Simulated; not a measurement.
Reaction (formal hydrolysis of a C–Si bond): `Cl[SiH2][CH2][GaH2]` + H₂O → `O[CH2][GaH2]` + `[SiH3]Cl`

Program: an electronic-structure code. Geometries: PBE0-D4/def2-TZVP. ΔE: electronic, gas phase. CBS: MP2 limit from def2 TZ/QZ plus the TZ coupled-cluster correction, frozen cores. This one scheme is used for every species. Functionals use def2-TZVPP. For Ga outer-core shells are correlated without core-valence functions, which leaves a few kJ/mol of doubt a bond. Scalar relativity is left out up to krypton. Each species was taken in one conformer, which may not be the lowest. Close contacts that the SMILES don't draw, and that count in the energies: Ga···Cl 2.78 Å in `Cl[SiH2][CH2][GaH2]`.

Q: Is it downhill or uphill in electronic energy at CCSD(T)/CBS, and by how much? (Best estimate.)

A: Computed: Uphill: ΔE = +1.63 eV.

Q: What do these levels give: r2SCAN-D4, ωB97M-V, HF/def2-TZVPP, SCS-MP2/def2-TZVPP, HF/CBS(def2), MP2/CBS(def2)? (Estimate.)

A: The calculation gave: r2SCAN-D4 1.60, ωB97M-V 1.56, HF/def2-TZVPP 1.22, SCS-MP2/def2-TZVPP 1.54, HF/CBS(def2) 1.22, MP2/CBS(def2) 1.75 eV.

Largest T1 diagnostic among the species: 0.012.

The D4 term adds +0.15 eV with B3LYP and +0.08 eV with PBE0; it sums over pairs of atoms, weighted by their polarisabilities, and B3LYP, whose exchange is more repulsive, gets the larger term. From PBE to PBE0 (25 % exact exchange), in def2-TZVPP and without D4, ΔE moves by +0.04 eV.

B3LYP here is the variant with VWN-RPA as its local correlation; programs differ in this.

Wall-clock times of runs on species here (3 to 10 atoms): PBE0-D4/def2-TZVPP single point (4 runs), 0.2 to 4 s each; CCSD(T)/def2-TZVPP single point (4 runs), 0.3 s to 2.4 min each. They ran on 2 to 4 threads of Arm Neoverse V2 or Intel Xeon Platinum 8488C (where recorded). Some hosts were shared, so the times are rough. The program was a development build.
